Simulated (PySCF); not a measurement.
**$^{33}$S chemical shifts**

[PySCF: σ from GIAO-PBE0/pcSseg-1; coordinates at the GFN2-xTB level; one conformer; gas phase; relativity neglected; rapidly exchanging positions averaged]

Shieldings were converted by a linear fit to measured shifts: $^{33}$S: δ = 158.28 − 0.937σ (rms 33.3 ppm, 20 shifts vs sulfate, solution or neat liquid). A few per cent of atoms miss by over 2 rms, more outside the fitted compound classes.

Task: Give the $^{33}$S shifts of `[SiH3]Cc1ccc(S)cc1`, `C=CC1=CC(C)=CS[SiH2]1`, `Cc1ccc(S)cc1[SiH3]`, `C=CCC#C/C=C/S[SiH3]`, `C=CC1=C(SC)[SiH2]C=C1`.

Result: 
```csv
compound,environment,δ (ppm)
[SiH3]Cc1ccc(S)cc1,thiol sulfur,-317
C=CC1=CC(C)=CS[SiH2]1,"sulfur bonded to C, Si, in a 6-membered ring",-395
Cc1ccc(S)cc1[SiH3],thiol sulfur,-317
C=CCC#C/C=C/S[SiH3],"sulfur bonded to C, Si",-410
C=CC1=C(SC)[SiH2]C=C1,sulfide sulfur,-273
```

Task: Match the shifts 584, -282, -326, -398, -627 ppm to `C#CC[C@@](C)(C#C)S[SiH3]`, `C#CCS[SiH]1CC=CC1`, `C#C[SiH2]/C(C=C)=C/SC`, `[SiH3][SiH2]CC[SiH2]S[SiH3]`, `CC(=S)/C([SiH3])=C\[SiH3]`.

Result: 584: CC(=S)/C([SiH3])=C\[SiH3] (thione sulfur); -282: C#C[SiH2]/C(C=C)=C/SC (sulfide sulfur); -326: C#CC[C@@](C)(C#C)S[SiH3] (sulfur bonded to C, Si); -398: C#CCS[SiH]1CC=CC1 (sulfur bonded to C, Si); -627: [SiH3][SiH2]CC[SiH2]S[SiH3] (sulfur bonded to 2 Si).

Time and hardware: 10 timed runs behind this (PBE0/pcSseg-1 NMR shielding; inputs of 17 to 21 atoms) needed 31 s to 1.8 min of wall time each (median 82 s), on one thread of Arm Neoverse N1 or Arm Neoverse V2 (where recorded). Some hosts were shared with other jobs, which can slow a run.
